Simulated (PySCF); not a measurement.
Cartesian coordinates in Å; atom numbers follow the order of the lines, from 1:
```xyz
15

C    -2.624   -1.395    0.406
C    -1.957   -0.276    0.194
P    -0.652    0.204    1.351
O    -0.521   -0.599    2.570
O    -0.997    1.747    1.684
C     0.804    0.307    0.347
C     1.811    0.294   -0.312
C     3.015    0.307   -1.105
H    -2.390   -2.002    1.266
H    -3.410   -1.741   -0.246
H    -2.140    0.376   -0.647
H    -0.913    1.861    2.633
H     2.800   -0.064   -2.107
H     3.404    1.322   -1.174
H     3.765   -0.333   -0.641
```

All values are calculated (PySCF 2.14.0 with density-fitted response routines): shieldings: GIAO PBE0/pcSseg-1, coordinates at the GFN2-xTB level. A single conformation, averaged over atoms made equivalent by symmetry, fast rotation or ring inversion, gas phase, non-relativistic.

Chemical shifts δ = σref − σ; TMS for $^{13}$C (σref 186.93), all at this level.

Q: Do the $^{13}$C shifts follow the atomic charges (in e)? Tabulate both.

A: 
```tsv
atoms	hybridisation	δ (ppm)	σ para (ppm)	Hirshfeld	IAO	Mulliken	ESP-fitted
C2	sp2	141.1	-220	-0.10	-0.43	-0.48	-0.39
C1	sp2	140.4	-206	-0.06	-0.26	-0.11	-0.28
C7	sp	105.2	-189	-0.00	+0.04	-0.26	+0.28
C6	sp	82.0	-174	-0.14	-0.41	-0.32	-0.51
C8	sp3	5.1	-73	-0.09	-0.44	-0.17	-0.53
```

Correlation coefficients of δ with charge over these carbons: Hirshfeld +0.20, IAO +0.30, Mulliken -0.34, ESP-fitted +0.35; with the paramagnetic shielding -0.98. With so few points, grouped by hybridisation, these coefficients are fragile. Charge is one influence among several: hybridisation and low-lying excitations act through the paramagnetic term.

Shifts are as computed. Against solution values, carbons near 30 ppm lie about +3 ppm off and those near 130 ppm about +5 ppm. Of 1211 compounds with measured shifts, 218 miss one by over three times the rms of a fit or turn the order of signals round; such compounds aren't used in these exercises.

Cost: the PBE0/pcSseg-1 NMR shielding run behind this (15 atoms in its input) took 23 s of wall time on one thread of Arm Neoverse V1, with a peak memory of 0.85 GiB. The host was shared with other jobs.
